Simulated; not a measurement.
Reactions of CBClF$_{4}$O, SMILES `FB(Cl)OC(F)(F)F`.

Program: an electronic-structure code. Geometries: PBE0-D4/def2-TZVP. ΔE: electronic, gas phase. CBS: MP2 limit from def2 TZ/QZ plus the TZ coupled-cluster correction, frozen cores. This one scheme is used for every species. DFT in def2-TZVPP. B3LYP here is the variant with VWN-RPA as its local correlation; programs differ in this. For Br, Se outer-core shells are correlated without core-valence functions, which leaves a few kJ/mol of doubt a bond. Scalar relativity is left out up to krypton. One conformer a species, not always the lowest.

```csv
reaction,B3LYP-D4 (kJ/mol),CCSD(T)/CBS(def2) (kJ/mol)
`FB(Cl)OC(F)(F)F` + `C=N` → `C=NB(F)Cl` + `OC(F)(F)F`,24,32
`FB(Cl)OC(F)(F)F` + `C[SeH]` → `C[Se]B(F)Cl` + `OC(F)(F)F`,39,34
`FB(Cl)OC(F)(F)F` + H–F → `FB(F)Cl` + `OC(F)(F)F`,-39,-33
`FB(Cl)OC(F)(F)F` + HBr → `FB(Cl)Br` + `OC(F)(F)F`,39,35
```

Largest T1 diagnostic: 0.013, for `C=NB(F)Cl`.

Wall-clock times of runs on species here: PBE0-D4/def2-TZVP vibrational analysis (10 runs), 1.2 s to 1.8 min each. They ran on 2 to 4 threads of various AMD EPYC, Arm Neoverse and Intel Xeon processors (where recorded), plus one NVIDIA H100 GPU for one of the runs. Some shared hosts and GPUs; development build.
